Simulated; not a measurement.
Born–Oppenheimer molecular dynamics of a periodic cell of 24 atoms, Th (surface Th(100)). It goes on from the last frame of an earlier run, with new velocities.

Theory: DFT PBE-D3(BJ), scalar-relativistic, plane waves, PAW. Settings: cutoff 420 eV, k mesh 2x1x1, fermi-dirac smearing 0.1 eV, no spin polarisation.

- ensemble: NVT, Langevin thermostat
- time step: 3 fs
- steps asked: 170
- set temperature: 1050 K
- friction: 0.5 /fs
- atoms held: 1 to 6
- seed: 236570

Frames 30 fs apart, positions in Å.

Velocities at 210 fs (Å/ps):

```
Th 0.00 0.00 0.00
Th 0.00 0.00 0.00
Th 0.00 0.00 0.00
Th 0.00 0.00 0.00
Th 0.00 0.00 0.00
Th 0.00 0.00 0.00
Th -2.43 2.40 -1.05
Th 2.13 -0.60 -0.11
Th -1.08 -0.92 0.49
Th 3.56 -0.37 0.44
Th 0.54 -3.23 1.12
Th 0.02 3.79 -0.47
Th -2.10 -0.41 -2.15
Th -0.54 -3.10 3.01
Th -0.25 -1.38 -0.19
Th -2.57 -1.25 -1.36
Th -0.05 -0.77 -2.32
Th -2.16 0.07 0.41
Th 0.13 0.07 -1.12
Th -0.56 -2.48 -1.39
Th 0.01 0.79 -1.49
Th -1.59 0.32 -3.49
Th -2.46 -4.96 -0.46
Th -1.36 -0.06 -1.73
```

```xyz
24
Lattice="7.1842 0.0000 0.0000 0.0000 10.7763 0.0000 0.0000 0.0000 20.6200" Properties=species:S:1:pos:R:3 time_fs=210 energy_less_start_eV=0.158 T=896
Th 1.796 1.796 1.000
Th 5.388 1.796 1.000
Th 1.796 5.388 1.000
Th 5.388 5.388 1.000
Th 1.796 8.980 1.000
Th 5.388 8.980 1.000
Th 0.070 0.239 3.318
Th 3.535 0.027 3.596
Th 0.186 3.535 3.363
Th 3.427 3.560 3.574
Th -0.028 7.110 3.534
Th 3.377 7.173 3.651
Th 1.819 1.916 6.218
Th 5.440 1.895 6.004
Th 1.777 5.328 6.349
Th 5.380 5.557 6.140
Th 1.788 8.945 6.183
Th 5.372 8.998 6.285
Th -0.183 -0.323 8.588
Th 3.464 -0.096 8.993
Th -0.194 3.430 8.707
Th 3.470 3.680 8.783
Th 0.208 6.848 8.997
Th 3.718 7.151 8.715
24
Lattice="7.1842 0.0000 0.0000 0.0000 10.7763 0.0000 0.0000 0.0000 20.6200" Properties=species:S:1:pos:R:3 time_fs=240 energy_less_start_eV=0.089 T=1210
Th 1.796 1.796 1.000
Th 5.388 1.796 1.000
Th 1.796 5.388 1.000
Th 5.388 5.388 1.000
Th 1.796 8.980 1.000
Th 5.388 8.980 1.000
Th 0.066 0.240 3.343
Th 3.560 0.034 3.571
Th 0.140 3.531 3.373
Th 3.438 3.528 3.566
Th 0.012 7.085 3.572
Th 3.417 7.208 3.636
Th 1.788 1.904 6.255
Th 5.443 1.887 5.990
Th 1.730 5.323 6.334
Th 5.384 5.574 6.100
Th 1.788 8.918 6.138
Th 5.363 9.020 6.295
Th -0.178 -0.336 8.578
Th 3.487 -0.086 8.996
Th -0.185 3.441 8.718
Th 3.488 3.688 8.753
Th 0.206 6.853 8.990
Th 3.720 7.199 8.746
24
Lattice="7.1842 0.0000 0.0000 0.0000 10.7763 0.0000 0.0000 0.0000 20.6200" Properties=species:S:1:pos:R:3 time_fs=270 energy_less_start_eV=0.153 T=1072
Th 1.796 1.796 1.000
Th 5.388 1.796 1.000
Th 1.796 5.388 1.000
Th 5.388 5.388 1.000
Th 1.796 8.980 1.000
Th 5.388 8.980 1.000
Th 0.054 0.295 3.368
Th 3.573 0.011 3.592
Th 0.146 3.520 3.389
Th 3.460 3.505 3.577
Th -0.018 7.106 3.563
Th 3.458 7.192 3.633
Th 1.776 1.901 6.274
Th 5.423 1.904 6.022
Th 1.741 5.317 6.349
Th 5.378 5.570 6.117
Th 1.823 8.933 6.131
Th 5.368 8.999 6.279
Th -0.197 -0.340 8.527
Th 3.525 -0.084 9.029
Th -0.176 3.459 8.721
Th 3.466 3.711 8.736
Th 0.255 6.869 8.987
Th 3.710 7.205 8.745
24
Lattice="7.1842 0.0000 0.0000 0.0000 10.7763 0.0000 0.0000 0.0000 20.6200" Properties=species:S:1:pos:R:3 time_fs=300 energy_less_start_eV=0.009 T=1146
Th 1.796 1.796 1.000
Th 5.388 1.796 1.000
Th 1.796 5.388 1.000
Th 5.388 5.388 1.000
Th 1.796 8.980 1.000
Th 5.388 8.980 1.000
Th 0.040 0.308 3.386
Th 3.567 -0.023 3.552
Th 0.148 3.587 3.409
Th 3.438 3.513 3.576
Th -0.023 7.128 3.547
Th 3.446 7.156 3.624
Th 1.772 1.918 6.309
Th 5.406 1.900 6.053
Th 1.726 5.274 6.333
Th 5.410 5.580 6.149
Th 1.799 8.912 6.131
Th 5.319 9.016 6.232
Th -0.190 -0.344 8.580
Th 3.516 -0.060 9.036
Th -0.178 3.437 8.703
Th 3.480 3.683 8.757
Th 0.256 6.897 9.002
Th 3.716 7.166 8.769
24
Lattice="7.1842 0.0000 0.0000 0.0000 10.7763 0.0000 0.0000 0.0000 20.6200" Properties=species:S:1:pos:R:3 time_fs=330 energy_less_start_eV=-0.105 T=1165
Th 1.796 1.796 1.000
Th 5.388 1.796 1.000
Th 1.796 5.388 1.000
Th 5.388 5.388 1.000
Th 1.796 8.980 1.000
Th 5.388 8.980 1.000
Th 0.027 0.299 3.394
Th 3.580 -0.066 3.577
Th 0.126 3.577 3.426
Th 3.425 3.534 3.581
Th -0.018 7.157 3.560
Th 3.472 7.154 3.628
Th 1.809 1.870 6.271
Th 5.413 1.924 6.069
Th 1.772 5.253 6.345
Th 5.407 5.589 6.136
Th 1.783 8.891 6.158
Th 5.290 9.038 6.246
Th -0.176 -0.346 8.594
Th 3.523 -0.094 9.022
Th -0.142 3.427 8.659
Th 3.498 3.671 8.745
Th 0.215 6.899 8.981
Th 3.724 7.169 8.751
24
Lattice="7.1842 0.0000 0.0000 0.0000 10.7763 0.0000 0.0000 0.0000 20.6200" Properties=species:S:1:pos:R:3 time_fs=360 energy_less_start_eV=-0.115 T=911
Th 1.796 1.796 1.000
Th 5.388 1.796 1.000
Th 1.796 5.388 1.000
Th 5.388 5.388 1.000
Th 1.796 8.980 1.000
Th 5.388 8.980 1.000
Th 0.050 0.296 3.397
Th 3.566 -0.052 3.565
Th 0.122 3.591 3.459
Th 3.418 3.537 3.583
Th -0.013 7.167 3.560
Th 3.476 7.172 3.625
Th 1.807 1.854 6.197
Th 5.435 1.929 6.068
Th 1.771 5.259 6.328
Th 5.429 5.596 6.112
Th 1.790 8.866 6.154
Th 5.285 9.004 6.277
Th -0.147 -0.323 8.594
Th 3.530 -0.113 9.018
Th -0.162 3.481 8.684
Th 3.506 3.676 8.736
Th 0.161 6.942 8.960
Th 3.744 7.154 8.760
24
Lattice="7.1842 0.0000 0.0000 0.0000 10.7763 0.0000 0.0000 0.0000 20.6200" Properties=species:S:1:pos:R:3 time_fs=390 energy_less_start_eV=0.013 T=1291
Th 1.796 1.796 1.000
Th 5.388 1.796 1.000
Th 1.796 5.388 1.000
Th 5.388 5.388 1.000
Th 1.796 8.980 1.000
Th 5.388 8.980 1.000
Th 0.062 0.316 3.388
Th 3.558 -0.076 3.587
Th 0.113 3.630 3.413
Th 3.408 3.531 3.561
Th -0.011 7.185 3.585
Th 3.475 7.197 3.603
Th 1.805 1.867 6.136
Th 5.433 1.933 6.083
Th 1.774 5.250 6.329
Th 5.405 5.577 6.119
Th 1.804 8.844 6.142
Th 5.298 9.001 6.285
Th -0.165 -0.285 8.624
Th 3.506 -0.113 9.064
Th -0.141 3.511 8.653
Th 3.539 3.703 8.758
Th 0.165 6.937 8.957
Th 3.734 7.118 8.750
24
Lattice="7.1842 0.0000 0.0000 0.0000 10.7763 0.0000 0.0000 0.0000 20.6200" Properties=species:S:1:pos:R:3 time_fs=420 energy_less_start_eV=0.080 T=1110
Th 1.796 1.796 1.000
Th 5.388 1.796 1.000
Th 1.796 5.388 1.000
Th 5.388 5.388 1.000
Th 1.796 8.980 1.000
Th 5.388 8.980 1.000
Th 0.060 0.301 3.400
Th 3.537 -0.074 3.608
Th 0.124 3.683 3.371
Th 3.433 3.511 3.564
Th 0.020 7.187 3.565
Th 3.452 7.187 3.607
Th 1.836 1.863 6.139
Th 5.458 1.946 6.119
Th 1.776 5.239 6.290
Th 5.428 5.562 6.098
Th 1.822 8.814 6.151
Th 5.261 8.973 6.255
Th -0.188 -0.278 8.591
Th 3.493 -0.129 9.072
Th -0.169 3.510 8.627
Th 3.512 3.706 8.781
Th 0.150 6.936 8.951
Th 3.751 7.156 8.709
24
Lattice="7.1842 0.0000 0.0000 0.0000 10.7763 0.0000 0.0000 0.0000 20.6200" Properties=species:S:1:pos:R:3 time_fs=450 energy_less_start_eV=-0.056 T=726
Th 1.796 1.796 1.000
Th 5.388 1.796 1.000
Th 1.796 5.388 1.000
Th 5.388 5.388 1.000
Th 1.796 8.980 1.000
Th 5.388 8.980 1.000
Th 0.067 0.300 3.403
Th 3.534 -0.087 3.600
Th 0.114 3.690 3.365
Th 3.437 3.514 3.571
Th 0.025 7.190 3.545
Th 3.462 7.164 3.591
Th 1.839 1.857 6.197
Th 5.453 1.951 6.129
Th 1.782 5.245 6.272
Th 5.440 5.551 6.099
Th 1.816 8.815 6.189
Th 5.275 8.964 6.263
Th -0.159 -0.269 8.592
Th 3.481 -0.138 9.085
Th -0.161 3.493 8.625
Th 3.488 3.706 8.795
Th 0.124 6.947 8.941
Th 3.747 7.149 8.699
```

Of the whole run (510 fs, mean temperature of the second half 1028 K): A run of 0.51 ps of so small a system gives no equilibrium averages. The friction is so strong that the motion is overdamped, so the time scale means little. Limits of this set-up: coarse k mesh, thin slab, slab without dipole correction.

Run time: 38 min on 4 threads of Intel(R) Xeon(R) Platinum 8259CL CPU @ 2.50GHz (Skylake/Cascade Lake), with other jobs on the host, peak memory 3.7 GiB.
